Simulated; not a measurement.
Reactions of C$_{2}$H$_{8}$OSi (`CO[SiH2]C`).

Isolated molecules relaxed with PBE0-D4/def2-TZVP; ΔE leaves out vibrations. CCSD(T)/CBS adds triple-zeta CCSD(T) − MP2 to the extrapolated MP2 energy (def2 sets, frozen cores). This one scheme is used for every species. DFT in def2-TZVPP. Elements past krypton have def2 core potentials. For Ge, Te, Ti outer-core shells are correlated without core-valence functions, which leaves a few kJ/mol of doubt a bond. Scalar relativity is left out up to krypton. Each species was taken in one conformer, which may not be the lowest.

```tsv
reaction	r2SCAN-D4 (kcal/mol)	CCSD(T)/CBS(def2) (kcal/mol)
`CO[SiH2]C` + `[CH3][AlH2]` → `[CH3][AlH][SiH2]C` + CH₃OH	21.6	22.3
`CO[SiH2]C` + `O[SiH2]F` → `C[SiH2]O[SiH2]F` + CH₃OH	-4.2	-4.7
`CO[SiH2]C` + `[OH][GeH3]` → `C[SiH2][O][GeH3]` + CH₃OH	-3.5	-4.2
`CO[SiH2]C` + `OB(O)[Te][SiH3]` → `C[SiH2][Te][SiH3]` + `COB(O)O`	-15.1	-15.1
`CO[SiH2]C` + `BS` → `BS[SiH2]C` + CH₃OH	9.2	9.1
`CO[SiH2]C` + `C=C[SiH](O)O` → `C[SiH2][SiH](O)O` + `C=COC`	34.8	38.4
`CO[SiH2]C` + `O[Si](O)(O)[O][AlH2]` → `CO[SiH](C)O[Si](O)(O)O` + `[AlH3]`	7.1	7.1
`CO[SiH2]C` + `C[O][Ti]([OH])([O]C)[O]C` → `C[O][Ti]([O]C)([O]C)[O]C` + `C[SiH2]O`	-2.1	-2.1
`CO[SiH2]C` + `O[SiH](F)[S][GeH3]` → `CO[SiH2][S][GeH3]` + `C[SiH](O)F`	-1.2	-1.6
`CO[SiH2]C` + `O[SiH2]N[SiH](O)F` → `CN([SiH2]O)[SiH](O)F` + `C[SiH2]O`	-2.5	-2.8
```

Largest T1 diagnostic: 0.022, for `C[O][Ti]([OH])([O]C)[O]C`.

Wall times of runs on species here (4 to 21 atoms): PBE0-D4/def2-TZVPP single point (27 runs), 0.35 to 14 s each on 2 to 6 threads, plus one NVIDIA H100 GPU for 7 of the runs; PBE0-D4/def2-TZVP vibrational analysis (20 runs), 6 s to 6 min each on 2 to 4 threads. They ran on various AMD EPYC, Arm Neoverse and Intel Xeon processors (where recorded). Some hosts and some GPUs were shared, and the program was a development build.
